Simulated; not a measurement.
Spin polarisation of the 5f13 shell in Md. Start: [Rn] 5f(up 6.5, down 6.5) 7s2; electrons of 5f are moved from spin down to spin up, other shells keep equal spins. Method: scalar-relativistic Kohn-Sham, r2SCAN, spin-polarised, spherical densities, finite nucleus; meta-GGA in the generalised Kohn-Sham scheme; Fermi nuclear charge, rms radius of each element as measured or else 0.836 A^(1/3) + 0.57 fm; computed with a radial shooting solver on a logarithmic mesh with Libxc functionals.

| moment (Bohr magnetons) | E - E(0) (eV) | e(5f up) (eV) | e(5f down) (eV) | 7s down minus up (eV) | 6p down minus up (eV) | 6s down minus up (eV) |
|---|---|---|---|---|---|---|
| 0 | 0.000 | -5.601 | -5.601 | 0.000 | 0.000 | 0.000 |
| 0.25 | -0.012 | -5.699 | -5.501 | 0.010 | 0.097 | 0.162 |
| 0.5 | -0.049 | -5.795 | -5.401 | 0.019 | 0.195 | 0.324 |
| 0.75 | -0.111 | -5.891 | -5.300 | 0.029 | 0.292 | 0.486 |
| 1 | -0.197 | -5.985 | -5.197 | 0.038 | 0.390 | 0.648 |

At moment 1 the spin-polarisation energy is -0.197 eV and the 5f exchange splitting 0.788 eV, that is 0.788 eV per Bohr magneton; E = -I m^2/4 would give I = 0.788 eV.

Run times: 5 timed runs behind this needed 0.37 to 0.38 s of wall time each (median 0.37 s), on one thread (processor not recorded).
